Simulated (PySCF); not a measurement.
C9H8 (charge +1 and doublet state).
Atom-mapped SMILES: `[CH+:1]=[C:2][CH2:3][C:4]#[C:5]/[CH:6]=[CH:7]/[CH:8]=[CH2:9]` (hydrogens: H10 on C1; H11, H12 on C3; H13 on C6; H14 on C7; H15 on C8; H16, H17 on C9)

Cartesian coordinates in Å at the GFN2-xTB level; atoms count from 1:
```xyz
17
C9H8 angstrom
C      4.1519    1.5631   -0.5787
C      3.6196    0.4858   -0.5897
C      2.9811   -0.8085   -0.6049
C      1.5761   -0.7697   -0.3648
C      0.3753   -0.7146   -0.1561
C     -0.9822   -0.7034    0.0751
C     -1.6946    0.4517    0.3010
C     -3.0905    0.4541    0.5373
C     -3.7864    1.5928    0.7598
H      4.6349    2.4971   -0.5723
H      3.4553   -1.4622    0.1442
H      3.1667   -1.2983   -1.5738
H     -1.4864   -1.6635    0.0731
H     -1.1731    1.4012    0.2986
H     -3.6033   -0.4995    0.5355
H     -4.8487    1.5782    0.9377
H     -3.3030    2.5573    0.7681
```

The hyperfine couplings belong to this conformer and change with its torsions.

Computed, not measured: UKS B3LYP, pcH-1 on C H, non-relativistic, mean-field spin-orbit, GIAO in PySCF. The structure is a single GFN2-xTB conformer in the gas phase; no vibrational or solvent corrections. A GFN2-xTB geometry isn't a minimum of the functional, and hyperfine couplings can be far from their values at a DFT geometry, by a factor of two or more for some ions and for spin on atoms past the first row. No stability test was run, so a lower SCF solution isn't excluded.

Largest spin populations (Mulliken): C9 (+0.38), C4 (+0.30), C7 (+0.18) and C6 (+0.17). Four atoms exceed +0.15.

(1) McConnell's relation a(H) = Q·ρ ties the coupling of a proton on a planar π carbon to the spin population of that carbon. What Q do the computed values give?

(2) Leave H14 and its like out of the fit. How well does the relation then predict its coupling?

## Answers

(1) 
| H | C | ρ(C) | a(H) (G) | a/ρ (G) |
| --- | --- | --- | --- | --- |
| H13 | C6 | +0.174 | -4.80 | -27.6 |
| H14 | C7 | +0.179 | -4.38 | -24.5 |
| H16 | C9 | +0.384 | -8.82 | -23.0 |
| H17 | C9 | +0.384 | -8.46 | -22.0 |

A least-squares line through the origin gives Q = -23.1 G with Mulliken populations.

(2) The other protons give Q = -23.0 G, so a = -23.0 × 0.179 ≈ -4.10 G, against the computed -4.38 G.

Couplings in gauss use g_iso = 2.0032.

The SMILES draws the unpaired electron on C2; the largest computed Mulliken spin population is on C9 (0.38 against 0.01).

Time and hardware: the PySCF run behind this (17 atoms in its input) took 96 s of wall time on one thread of Arm Neoverse V1, with a peak memory of 1 GiB. The host was shared with other jobs.
